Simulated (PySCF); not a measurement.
Simulated characterisation data

How the numbers were obtained: geometry from GFN2-xTB, GIAO PBE0/pcSseg-1 shieldings, in PySCF (in vacuum, relativity neglected, one conformer, averaged over atoms made equivalent by symmetry, fast rotation or ring inversion).

Chemical shifts δ = σref − σ; TMS for ¹H (σ = 31.72 ppm) and ¹³C (σ = 186.93 ppm), all at this level. Splittings of carbon signals by F and P are missing where no couplings were computed. Where no couplings were computed, multiplicities follow the n + 1 count of equivalent neighbours, and m marks all less simple cases (inequivalent or close neighbours, rings, F or P nearby). Shifts are as computed. Against solution values, carbons near 30 ppm lie about +3 ppm off and those near 130 ppm about +5 ppm. Of 1309 compounds with measured shifts, 239 miss one by over three times the rms of a fit or turn the order of signals round; such compounds aren't used in these exercises.

**1.** SMILES N([SiH2]CC(=C(F)F)F)([SiH3])[SiH3], C$_{3}$H$_{10}$F$_{3}$NSi$_{3}$. ¹H NMR (400 MHz, computed): δ 4.86 (t, 2H), 4.75 (s, 6H), 1.86 (m, 2H). ¹³C{¹H} NMR (computed): δ 168.3 (C), 136.1 (C), 17.0 (CH2).

**2.** `CC(=O)[C@@H](F)[C@@H]1O[C@H]1F`, C$_{5}$H$_{6}$F$_{2}$O$_{2}$. ¹H NMR (400 MHz, computed): δ 5.88 (m, 1H), 4.43 (m, 1H), 3.14 (m, 1H), 2.53 (s, 3H). ¹³C{¹H} NMR (computed): δ 216.5 (C), 101.1 (CH), 87.2 (CH), 58.9 (CH), 30.4 (CH3).

Of two timed runs behind this (PBE0/pcSseg-1 NMR shielding; inputs of 15 to 20 atoms), the shorter needed 50 s of wall time and the longer 2.2 min, on one thread of Arm Neoverse N1. The hosts were shared with other jobs, which can slow a run.
